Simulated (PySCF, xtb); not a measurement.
In(F)(vinyl)2 (C₄H₆FIn), SMILES [CH]([In]([F])[CH]=C)=C.

GFN2-xTB (xtb) at its own geometry gives an orbital gap of 2.99 eV and a dipole moment of 4.64 D.

Geometry: PBE-D3(BJ)/def2-SVP. The def2 effective core potentials stand for the cores of In; spin–orbit coupling is left out. Other conformers were not sampled.

### Question
What does PySCF with B3LYP/def2-TZVP give? (The exact figures need the calculation; the answer reports its results.)

### Answer
gap 5.68 eV (levels -7.66 and -1.98 eV), dipole 3.63 D.
